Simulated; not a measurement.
Reaction (ligand exchange at the Hf–O bond): `[OH][Hf]([OH])([F])[F]` + `C[SeH]` → `C[Se][Hf]([OH])([F])[F]` + H₂O

Computed with an electronic-structure code on PBE0-D4/def2-TZVP structures; ΔE is electronic, products minus reactants. CBS: MP2 limit from def2 TZ/QZ plus the TZ coupled-cluster correction, frozen cores. This one scheme is used for every species. DFT in def2-TZVPP. B3LYP here is the variant with VWN-RPA as its local correlation; programs differ in this. def2 core potentials past Kr. For Hf, Se outer-core shells are correlated without core-valence functions, which leaves a few kJ/mol of doubt a bond. Scalar relativity is left out up to krypton. Each species was taken in one conformer, which may not be the lowest.

```
             level  ΔE (kcal/mol)
           PBE0-D4            7.6
          B3LYP-D4            9.8
               PBE            8.5
              PBE0            8.5
             B3LYP           11.4
SCS-MP2/def2-TZVPP            9.3
SCS-MP2/def2-QZVPP            9.0
      HF/CBS(def2)           12.7
```

(1) What does CCSD(T)/CBS give? (Best estimate.)

Largest T1 diagnostic among the species: 0.016.

## Answers

(1) Computed: +7.8 kcal/mol. The listed levels differ from it by -0.2, 2.0, 0.7, 0.7, 3.6, 1.5, 1.2, 4.9 kcal/mol.

The D4 term adds −1.6 kcal/mol with B3LYP and −1.0 kcal/mol with PBE0; it sums over pairs of atoms, weighted by their polarisabilities, and B3LYP, whose exchange is more repulsive, gets the larger term. In def2-TZVPP, CCSD(T) changes the Hartree–Fock value by −4.2 kcal/mol (the triples alone add −1.1 kcal/mol) and MP2 changes it by −5.2 kcal/mol.

CCSD(T)/CBS has its own doubt, a few kJ/mol and more with outer-core shells, so smaller differences from it don't rank the levels.

Wall times of runs on species here (3 to 7 atoms): CCSD(T)/def2-QZVPP single point, 1.4 s on 2 threads; PBE0-D4/def2-TZVP vibrational analysis (3 runs), 0.8 to 91 s each on 2 to 4 threads. The processor was Arm Neoverse V1 (where recorded). Some hosts were shared, so the times are rough. The program was a development build.
